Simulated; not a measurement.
Ge2+, 30 electrons, occupied as [Ar] 3d9.75 4s2 4p0.25 (fractional occupations, a model configuration). Method: Dirac Kohn-Sham, PBEsol, spin-unpolarised, spherical densities, finite nucleus; open shells fill j = l - 1/2 first; Fermi nuclear charge, rms radius 4.0742 fm; computed with a radial shooting solver on a logarithmic mesh with Libxc functionals.

Unscreened Slater integrals over Kohn-Sham orbitals (cm^-1). Large and small components are both included. Empty in this configuration: 4p3/2.

integral          value
F0(4p1/2,4p1/2)   87444
F0(4p1/2,4s1/2)   94244
G1(4p1/2,4s1/2)   62771
F0(4p1/2,3d5/2)  112940
G3(4p1/2,3d5/2)  7942.6
F0(4p1/2,3d3/2)  113010
G1(4p1/2,3d3/2)  9009.1
F0(4p1/2,4p3/2)   86865
G2(4p1/2,4p3/2)   45887
F0(4s1/2,4s1/2)  103270
F0(4s1/2,3d5/2)  130840
G2(4s1/2,3d5/2)   13109
F0(4s1/2,3d3/2)  130940
G2(4s1/2,3d3/2)   12934
F0(4s1/2,4p3/2)   93485
G1(4s1/2,4p3/2)   61738
F0(3d5/2,3d5/2)  279950
F2(3d5/2,3d5/2)  130780
F4(3d5/2,3d5/2)   81611
F0(3d5/2,3d3/2)  280880
F2(3d5/2,3d3/2)  131200
G2(3d5/2,3d3/2)  131010
G4(3d5/2,3d3/2)   81758
F0(3d5/2,4p3/2)  111570
F2(3d5/2,4p3/2)   23287
G1(3d5/2,4p3/2)  8756.0
G3(3d5/2,4p3/2)  7664.9
F0(3d3/2,3d3/2)  281820
F2(3d3/2,3d3/2)  131630
F0(3d3/2,4p3/2)  111640
F2(3d3/2,4p3/2)   23133
G1(3d3/2,4p3/2)  8633.5
G3(3d3/2,4p3/2)  7574.5
F0(4p3/2,4p3/2)   86300
F2(4p3/2,4p3/2)   45626

Timing: the calculation behind this needed 0.11 s on one thread (processor not recorded).
